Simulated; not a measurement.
Reactions of `C[SiH](C)[GeH3]`.

Isolated molecules relaxed with PBE0-D4/def2-TZVP; ΔE leaves out vibrations. CCSD(T)/CBS is the MP2 limit (def2-TZVPP, def2-QZVPP) plus CCSD(T) − MP2 in def2-TZVPP, frozen cores. This one scheme is used for every species. For Ge outer-core shells are correlated without core-valence functions, which leaves a few kJ/mol of doubt a bond. Scalar relativity is left out up to krypton. Each species was taken in one conformer, which may not be the lowest.

Task: Order these by ΔE at CCSD(T)/CBS, lowest first. (Best estimate.)
A. `C[SiH](C)[GeH3]` + `O[SiH2]S` → `O[SiH2][S][GeH3]` + `C[SiH2]C`
B. `C[SiH](C)[GeH3]` + `OC(O)O` → `OC(O)[O][GeH3]` + `C[SiH2]C`
C. `C[SiH](C)[GeH3]` + `O[Si]O` → `CO[Si]O` + `C[SiH2][GeH3]`
D. `C[SiH](C)[GeH3]` + `[NH2][AlH2]` → `C[SiH](C)[NH][AlH2]` + GeH₄
E. `C[SiH](C)[GeH3]` + `N[SiH3]` → `N[SiH2][GeH3]` + `C[SiH2]C`
F. `C[SiH](C)[GeH3]` + silanol → `C[SiH](C)O[SiH3]` + GeH₄

Result: F (-24.7 kcal/mol), D (-10.7 kcal/mol), A (-7.3 kcal/mol), B (-2.2 kcal/mol), E (+0.8 kcal/mol), C (+23.7 kcal/mol).

Largest T1 diagnostic: 0.015, for `O[Si]O`.

Wall-clock times of runs on species here: CCSD(T)/def2-QZVPP single point (4 runs), 33 s to 2.1 min each. They ran on 2 to 4 threads of Arm Neoverse V2 (where recorded). Some shared hosts; development build.
